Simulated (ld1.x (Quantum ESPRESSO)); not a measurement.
**An odd input for ld1.x (Quantum ESPRESSO) 7.5 (Sn)**

Command:

```bash
ld1.x < Sn.in > Sn.out
```

Input:

```
&input
   title='Sn', zed=50., rel=2, dft='PZ', iswitch=3,
   config='[Xe] 4d10 5s2 5p1', rel_dist='average',
   nld=5, rlderiv=1.95, eminld=-9.0, emaxld=5.0, deld=0.04
 /
 &inputp
   pseudotype=2, tm=.true., lloc=1,
   nlcc=.true., new_core_ps=.true., rcore=0.70,
   file_pseudopw='Sn.UPF', file_wfcaegen='ae.wfc', file_wfcncgen='nc.wfc', file_beta='beta', file_chi='chi'
 /
3
5S  1  0   2.00   0.00  1.80  1.80  0.0
4D  3  2  10.00   0.00  1.75  1.75  0.0
4P  2  1   6.00   0.00  1.00  1.00  0.0
 &test
   configts(1)='4p6 4d10 5s2 5p1'
 /
```

Output:

```
Program LD1 v.7.5

 %%%%%%%%%%%%%%%%%%%%%%%%%%%%%%%%%%%%%%%%%%%%%%%%%%%%%%%%%%%%%%%%%%%%%%%%%%%%%%
     Error in routine el_config (12):
     occupation wrong
 %%%%%%%%%%%%%%%%%%%%%%%%%%%%%%%%%%%%%%%%%%%%%%%%%%%%%%%%%%%%%%%%%%%%%%%%%%%%%%

     stopping ...
```

Task: This input was made by a single change from one that runs to its end. What was changed?

Result: The change: core typed as [Xe] in place of [Kr]. The program refuses the input: "el_config: occupation wrong".
